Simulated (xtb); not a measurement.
C₃H₅ClOSi, SMILES Cl[Si@@H]1C=COC1. All values are semi-empirical tight-binding results from xtb (GFN2-xTB unless named), good for trends rather than for accurate numbers. Geometry optimised at GFN2-xTB. The structure was generated by enumeration; whether it is a known compound was not checked. The values are those of a single conformer.

Optimised geometry:

Bonds (Å): Cl1–Si2 2.020, Si2–C3 1.862, Si2–C6 1.926, Si2–H7 1.461, C3–C4 1.340, C3–H8 1.073, C4–O5 1.337, C4–H9 1.081, O5–C6 1.430, C6–H10 1.092, C6–H11 1.091. Bond angles (°): Cl1–Si2–C3 116.7, Cl1–Si2–C6 112.3, Cl1–Si2–H7 108.1, C3–Si2–C6 87.9, C3–Si2–H7 118.4, C6–Si2–H7 112.2, Si2–C3–C4 108.8, Si2–C3–H8 130.1, C4–C3–H8 121.2, C3–C4–O5 122.1, C3–C4–H9 125.9, O5–C4–H9 112.0, C4–O5–C6 113.7, Si2–C6–O5 107.6, Si2–C6–H10 114.1, Si2–C6–H11 113.3, O5–C6–H10 107.1, O5–C6–H11 107.0, H10–C6–H11 107.4.

```yaml
orbital_gap: 4.18 eV
dipole_moment: 1.40 D
zero_point_energy: 45.8 kcal/mol
G − E(el) at 298.15 K (modified RRHO): 26.1 kcal/mol
static polarisability (D4 model): 78.0 bohr³
solvation energy, GFN2-xTB/ALPB(water): -0.8 kcal/mol
solvation energy, GFN2-xTB/ALPB(octanol): -3.7 kcal/mol
```

Computed atomic charges and the Wiberg bond orders between heavy atoms:
charges (e) Cl1 -0.23, Si2 0.50, C3 -0.19, C4 0.11, O5 -0.26, C6 -0.04, H7 -0.05, H8 0.04, H9 0.05, H10 0.04, H11 0.03. Bond orders Cl1–Si2 1.10, Si2–C3 0.97, C3–C4 1.77, C4–O5 1.15, Si2–C6 0.83, O5–C6 0.97.
